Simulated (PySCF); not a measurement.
**Working out the ionisation energy of Pa**

Pa [Rn] 5f2 6d1 7s2 (high-spin determinant) → Pa+ [Rn] 5f2 7s2 (high-spin determinant). Computed with PySCF 2.14 in cc-pVDZ-X2C (9s8p6d4f1g, 100 functions), with the spin-free X2C one-electron Hamiltonian (Gaussian nucleus). Frozen: [Xe] 4f14 5d10. Energies in hartree (1 hartree = 27.21139 eV):

```tsv
part	Pa (lower)	Pa+ (upper)
UHF	-27202.951256	-27202.763669
CCSD correlation	-0.304780	-0.285910
(T)	-0.015675	-0.013163
```

**Question.** What does Hartree-Fock give?

**Answer.** (-27202.763669) − (-27202.951256) = 0.187587 hartree = 5.105 eV.

**Question.** What do CCSD and CCSD(T) give?

**Answer.** The CCSD correlation energies differ by 0.018870 hartree = 0.513 eV and the triples by 0.002512 hartree = 0.068 eV, so CCSD gives 5.618 eV and CCSD(T) 5.686 eV.

A first-order spin-orbit estimate adds 0.192 eV to CCSD(T) (valence), giving 5.878 eV against 5.89 ± 0.12 eV (semi-empirical (NIST evaluation); NIST Atomic Spectra Database, ionization energies).

One determinant can mix LS terms or lose the atom's symmetry, so its energy needn't be that of a pure term.

A double-zeta basis recovers only part of the correlation energy.

What remains against the reference includes basis incompleteness, the frozen core and higher excitations.
